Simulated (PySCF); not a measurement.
This PySCF input asks for the NMR shieldings of SMILES CC(C)OCO[SiH2]Br, C$_{4}$H$_{11}$BrO$_{2}$Si; the geometry comes from GFN2-xTB.

```python
import basis_set_exchange as bse
import numpy as np
from pyscf import gto, dft
from pyscf.prop import nmr

atoms = """
C    -2.393568    0.378837    0.668399
C    -1.114730   -0.112314    0.001803
C    -1.419866   -0.992722   -1.208670
O    -0.377299    1.058657   -0.384950
C     0.973121    0.884885   -0.520024
O     1.578905    0.696176    0.724521
Si    3.008132    0.103061    1.145639
Br    3.335913   -1.773391    0.025370
H    -2.981271   -0.465632    1.016921
H    -2.977885    0.953818   -0.044350
H    -2.151951    1.019049    1.512338
H    -0.518451   -0.678179    0.730898
H    -0.505909   -1.351985   -1.676055
H    -1.986558   -0.424197   -1.941903
H    -2.005159   -1.853065   -0.897083
H     1.223909    0.029589   -1.171669
H     1.359193    1.806668   -0.972113
H     4.121944    0.954149    0.762033
H     2.821727   -0.224153    2.539876
"""
names = dict.fromkeys(["C", "O", "Si", "Br", "H"], "pcSseg-1")
basis = {el: gto.basis.parse(bse.get_basis(n, elements=[el], fmt="nwchem")) for el, n in names.items()}
mol = gto.M(atom=atoms, basis=basis, charge=0, verbose=0)
mf = dft.RKS(mol, xc="PBE0")
mf.grids.level = 2
mf.grids.alignment = dft.numint.BLKSIZE   # the property module wants whole blocks of grid points
mf.conv_tol = 1e-9
mf.kernel()

calc = nmr.RKS(mf)   # GIAO
C = mf.mo_coeff
Co = C[:, mf.mo_occ > 0]
resp = mf.gen_response(singlet=True, hermi=2)
def vind(x):   # induced exchange potential for any number of trial vectors
    d = np.einsum("pi,xij,qj->xpq", C, 2 * x.reshape(-1, C.shape[1], Co.shape[1]), Co, optimize=True)
    return np.einsum("xpq,pi,qj->xij", resp(d - d.transpose(0, 2, 1)), C, Co, optimize=True).ravel()
mo1, _ = nmr.rhf.solve_mo1(calc, with_cphf=vind)
sigma = calc.kernel(mo1)
for i, s in enumerate(sigma):   # ppm
    print("%2d %-2s %9.2f" % (i, mol.atom_pure_symbol(i), np.trace(s) / 3))
```

**Question.** What are the results?

**Answer.** 
```
 0 C     161.34
 1 C     117.39
 2 C     166.60
 3 O     233.05
 4 C     100.04
 5 O     253.02
 6 Si    372.63
 7 Br   2647.30
 8 H      30.73
 9 H      30.43
10 H      30.16
11 H      27.61
12 H      29.98
13 H      30.83
14 H      30.90
15 H      26.32
16 H      26.51
17 H      25.89
18 H      26.18
```

These numbers come from an equivalent density-fitted implementation of the same equations, which agrees with the script to about 0.01 ppm for H and up to a few tenths of a ppm for heavy atoms, so last digits may differ.

Relativistic effects, spin–orbit coupling among them, are left out; they matter for Br and for the light atoms bonded to it.

Size and cost of the density-fitted run: 222 basis functions, 75 s wall time on 1 thread of an Arm Neoverse N1, shared host; peak memory 1.1 GiB.
